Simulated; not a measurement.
A set of 12 reactions (group exchange), with CCSD(T)/CBS values in kJ/mol:

| reaction | ΔE |
| --- | --- |
| `CCCCc1ccccc1` + `CC(F)(F)F` → `FC(F)(F)Cc1ccccc1` + `CCCC` | 5.3 |
| `CCC[TeH]` + `O[SiH3]` → `O[SiH2][TeH]` + `CCC` | -99.0 |
| `OBO` + `[CH3][Al]([OH])[F]` → `[CH3][Al]([F])[BH]O` + `OO` | 666.9 |
| `C[SiH](F)CO` + `CCCOC` → `CC[SiH](C)F` + `COCCO` | -28.3 |
| `[F][GeH]1[CH2][O]1` + `O/C=C(\O)F` → `[OH][Ge]1([F])[CH2][O]1` + `C=C(O)F` | -113.5 |
| `N#CC1CC1` + `C#C[SiH3]` → `C#C[SiH2]C#N` + `C1CC1` | -36.7 |
| `C#CBN=C` + `C[SiH3]` → `C#CB[SiH2]C` + `C=N` | 120.3 |
| `C[Te]/C=C/F` + `C[O][Zn][CH3]` → `[CH3][Zn][Te]C` + `CO/C=C/F` | -33.1 |
| `CC[SiH](F)[AlH2]` + `OBCF` → `OB[SiH](F)[AlH2]` + `CCCF` | 38.5 |
| `C=CCCO` + `CO[SiH3]` → `C=CCO[SiH3]` + `CCO` | -5.7 |
| `B[SiH](F)Br` + `CC` → `CC[SiH](F)Br` + BH₃ | -25.1 |
| `C[SiH](C)[NH][AlH2]` + `C#N` → `C[SiH](C)C#N` + `[NH2][AlH2]` | 8.1 |

Program: an electronic-structure code. Geometries: PBE0-D4/def2-TZVP. ΔE: electronic, gas phase. CCSD(T)/CBS adds triple-zeta CCSD(T) − MP2 to the extrapolated MP2 energy (def2 sets, frozen cores). This one scheme is used for every species. Double bonds are as drawn, so ΔE can hold a change between cis and trans. Functionals use def2-TZVPP. B3LYP here is the variant with VWN-RPA as its local correlation; programs differ in this. Elements past krypton have def2 core potentials. For Br, Ge, Te outer-core shells are correlated without core-valence functions, which leaves a few kJ/mol of doubt a bond. Scalar relativity is left out up to krypton. One conformer a species, not always the lowest. Close contacts that the SMILES don't draw, and that count in the energies: Br···B 2.66 Å in `B[SiH](F)Br`.

**Question.** Give the mean, mean absolute and largest difference (level minus CCSD(T)/CBS, kJ/mol) for: PBE-D4, r2SCAN-D4, B3LYP-D4, ωB97X-V, B2PLYP, r2SCAN, PBE0, B3LYP, CCSD/def2-TZVPP, CCSD(T)/def2-TZVPP, MP2/def2-QZVPP, SCS-MP2/def2-QZVPP, HF/CBS(def2), CCSD/CBS(def2). (Estimate.)

**Answer.** Computed: 
| level | mean | mean absolute | largest |
| --- | --- | --- | --- |
| PBE-D4 | -1.4 | 11.7 | -44.6 |
| r2SCAN-D4 | 0.2 | 5.5 | 13.4 |
| B3LYP-D4 | 0.1 | 5.2 | -14.1 |
| ωB97X-V | -2.1 | 4.1 | -19.7 |
| B2PLYP | 0.6 | 2.9 | 10.1 |
| r2SCAN | 0.2 | 6.0 | 14.5 |
| PBE0 | -1.8 | 9.5 | -21.8 |
| B3LYP | -0.4 | 7.4 | -13.8 |
| CCSD/def2-TZVPP | -0.4 | 1.1 | -3.0 |
| CCSD(T)/def2-TZVPP | -0.1 | 1.5 | -5.6 |
| MP2/def2-QZVPP | 3.2 | 6.0 | 29.9 |
| SCS-MP2/def2-QZVPP | 1.6 | 4.7 | 15.1 |
| HF/CBS(def2) | -2.4 | 8.5 | 30.8 |
| CCSD/CBS(def2) | -0.3 | 1.5 | 6.3 |

The largest T1 diagnostic in the set is 0.016, for `C#CBN=C` (customary mark 0.02).

CCSD(T)/CBS is a level of theory with its own doubt, and the functionals carry their triple-zeta basis error, so these figures describe this set and don't rank the functionals.

Wall-clock times of runs on species here (3 to 24 atoms): PBE-D4/def2-TZVPP single point (48 runs), 0.35 to 5.5 s each on 2 to 6 threads, plus one NVIDIA H100 GPU for 2 of the runs; r2SCAN-D4/def2-TZVPP single point (48 runs), 0.6 to 14 s each on 2 to 6 threads, plus one NVIDIA H100 GPU for 2 of the runs; PBE0-D4/def2-TZVP relaxation (48 runs), 1.3 s to 1.7 min each on 2 to 6 threads, plus one NVIDIA H100 GPU for 5 of the runs; PBE0-D4/def2-TZVP vibrational analysis (35 runs), 3.5 s to 3.9 min each on 2 to 4 threads, plus one NVIDIA H100 GPU for one of the runs. They ran on various AMD EPYC, Arm Neoverse and Intel Xeon processors (where recorded). Some hosts and some GPUs were shared, and the program was a development build.
